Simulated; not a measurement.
Species: No II. Configuration: [Hg] 5f14 6p5 7s1 6d1 (not the ground configuration). All-electron calculation, Dirac Kohn-Sham, B86b exchange with PBE correlation, spin-unpolarised, spherical densities, finite nucleus; open shells are shared between the two j in proportion to 2j + 1; Fermi nuclear charge, rms radius 5.9 fm (estimated from 0.836 A^(1/3) + 0.57 fm). Program: a radial shooting solver on a logarithmic mesh with Libxc functionals.

Spin-orbit splittings of the eigenvalues, e(l+1/2) - e(l-1/2), with zeta = 2 splitting/(2l+1) and mean radii in bohr:

shell,occ.,splitting (eV),zeta (eV),<r> j=l-1/2,<r> j=l+1/2
2p,6,6487,4325,0.03804,0.04974
3p,6,1534,1023,0.1168,0.1377
3d,10,290.1,116.0,0.1180,0.1240
4p,6,420.2,280.1,0.2665,0.3060
4d,10,73.70,29.48,0.2991,0.3103
4f,14,20.71,5.918,0.2921,0.2974
5p,6,110.5,73.67,0.5613,0.6439
5d,10,16.21,6.482,0.7009,0.7289
5f,14,2.372,0.6776,1.020,1.060
6p,5,16.92,11.28,1.338,1.623
6d,1,0.7760,0.3104,2.666,2.868

Time and hardware: the calculation behind this took 0.27 s on one thread (processor not recorded).
